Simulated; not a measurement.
Values are calculated unless marked as measured or tabulated.
Ionisation ladder of berkelium, from Bk I to Bk XXII. Each ion is in the ground configuration listed by NIST, and IE = E(next ion) - E(this ion). Code: a radial shooting solver on a logarithmic mesh with Libxc functionals. Model: scalar-relativistic Kohn-Sham, PBE, spin-polarised, spherical densities, finite nucleus; open shells are filled with parallel spins first (spin-orbit coupling, left out, can overturn this in heavy ions); Fermi nuclear charge, rms radius 5.82 fm (estimated from 0.836 A^(1/3) + 0.57 fm).

[
 {"species": "Bk I", "configuration": "[Rn] 5f9 7s2", "E (hartree)": "-32048.2444", "IE, Delta-SCF (eV)": "6.139", "IE, NIST (eV)": "6.198", "kind": "exp.", "error (eV)": "-0.059"},
 {"species": "Bk II", "configuration": "[Rn] 5f9 7s1", "E (hartree)": "-32048.0188", "IE, Delta-SCF (eV)": "12.478", "IE, NIST (eV)": "11.9", "kind": "semi-emp.", "error (eV)": "+0.578"},
 {"species": "Bk III", "configuration": "[Rn] 5f9", "E (hartree)": "-32047.5603", "IE, Delta-SCF (eV)": "22.719", "IE, NIST (eV)": "21.6", "kind": "semi-emp.", "error (eV)": "+1.119"},
 {"species": "Bk IV", "configuration": "[Rn] 5f8", "E (hartree)": "-32046.7254", "IE, Delta-SCF (eV)": "37.198", "IE, NIST (eV)": "36.0", "kind": "semi-emp.", "error (eV)": "+1.198"},
 {"species": "Bk V", "configuration": "[Rn] 5f7", "E (hartree)": "-32045.3584", "IE, Delta-SCF (eV)": "57.774", "IE, NIST (eV)": "56", "kind": "theory", "error (eV)": "+1.774"},
 {"species": "Bk VI", "configuration": "[Rn] 5f6", "E (hartree)": "-32043.2352", "IE, Delta-SCF (eV)": "75.275", "IE, NIST (eV)": "70", "kind": "theory", "error (eV)": "+5.175"},
 {"species": "Bk VII", "configuration": "[Rn] 5f5", "E (hartree)": "-32040.4689", "IE, Delta-SCF (eV)": "93.770", "IE, NIST (eV)": "90", "kind": "theory", "error (eV)": "+3.770"},
 {"species": "Bk VIII", "configuration": "[Rn] 5f4", "E (hartree)": "-32037.0229", "IE, Delta-SCF (eV)": "124.37", "IE, NIST (eV)": "114", "kind": "theory", "error (eV)": "+10.4"},
 {"species": "Bk IX", "configuration": "[Hg] 5f6 6p3", "E (hartree)": "-32032.4524", "IE, Delta-SCF (eV)": "132.36", "IE, NIST (eV)": "130", "kind": "theory", "error (eV)": "+2.4"},
 {"species": "Bk X", "configuration": "[Hg] 5f6 6p2", "E (hartree)": "-32027.5881", "IE, Delta-SCF (eV)": "141.90", "IE, NIST (eV)": "147", "kind": "theory", "error (eV)": "-5.1"},
 {"species": "Bk XI", "configuration": "[Hg] 5f5 6p2", "E (hartree)": "-32022.3734", "IE, Delta-SCF (eV)": "162.87", "IE, NIST (eV)": "171", "kind": "theory", "error (eV)": "-8.1"},
 {"species": "Bk XII", "configuration": "[Hg] 5f4 6p2", "E (hartree)": "-32016.3879", "IE, Delta-SCF (eV)": "184.60", "IE, NIST (eV)": "195", "kind": "theory", "error (eV)": "-10.4"},
 {"species": "Bk XIII", "configuration": "[Hg] 5f3 6p2", "E (hartree)": "-32009.6041", "IE, Delta-SCF (eV)": "207.03", "IE, NIST (eV)": "218", "kind": "theory", "error (eV)": "-11.0"},
 {"species": "Bk XIV", "configuration": "[Hg] 5f2 6p2", "E (hartree)": "-32001.9960", "IE, Delta-SCF (eV)": "220.58", "IE, NIST (eV)": "240", "kind": "theory", "error (eV)": "-19.4"},
 {"species": "Bk XV", "configuration": "[Hg] 5f2 6p1", "E (hartree)": "-31993.8897", "IE, Delta-SCF (eV)": "237.18", "IE, NIST (eV)": "259", "kind": "theory", "error (eV)": "-21.8"},
 {"species": "Bk XVI", "configuration": "[Hg] 5f2", "E (hartree)": "-31985.1734", "IE, Delta-SCF (eV)": "269.38", "IE, NIST (eV)": "279", "kind": "theory", "error (eV)": "-9.6"},
 {"species": "Bk XVII", "configuration": "[Hg] 5f1", "E (hartree)": "-31975.2737", "IE, Delta-SCF (eV)": "293.98", "IE, NIST (eV)": "303", "kind": "theory", "error (eV)": "-9.0"},
 {"species": "Bk XVIII", "configuration": "[Hg]", "E (hartree)": "-31964.4702", "IE, Delta-SCF (eV)": "344.78", "IE, NIST (eV)": "339", "kind": "theory", "error (eV)": "+5.8"},
 {"species": "Bk XIX", "configuration": "[Xe] 4f14 5d10 6s1", "E (hartree)": "-31951.7997", "IE, Delta-SCF (eV)": "366.15", "IE, NIST (eV)": "361", "kind": "theory", "error (eV)": "+5.1"},
 {"species": "Bk XX", "configuration": "[Xe] 4f14 5d10", "E (hartree)": "-31938.3441", "IE, Delta-SCF (eV)": "504.01", "IE, NIST (eV)": "497", "kind": "theory", "error (eV)": "+7.0"},
 {"species": "Bk XXI", "configuration": "[Xe] 4f14 5d9", "E (hartree)": "-31919.8219", "IE, Delta-SCF (eV)": "533.83", "IE, NIST (eV)": "526", "kind": "theory", "error (eV)": "+7.8"},
 {"species": "Bk XXII", "configuration": "[Xe] 4f14 5d8", "E (hartree)": "-31900.2039", "IE, Delta-SCF (eV)": "563.95", "IE, NIST (eV)": "557", "kind": "theory", "error (eV)": "+6.9"}
]

Reference values: NIST Atomic Spectra Database (exp. = measured, semi-emp. = semi-empirical, theory = theoretical value adopted there). Errors are taken from the NIST values before rounding. The ionisation energy per charge of the ion left behind rises most, in proportion, at Bk XX ([Xe] 4f14 5d10), from 19.271 to 25.201 eV. Against the entries that are not theoretical the mean signed error is +3.1 % and the largest +5.2 %. Open shells are spherical and high-spin; term and fine-structure splittings are not resolved. Spin-orbit splitting is averaged out at the scalar-relativistic level.

Run times: 23 timed runs behind this needed 0.26 to 0.36 s of wall time each (median 0.29 s), on one thread (processor not recorded).
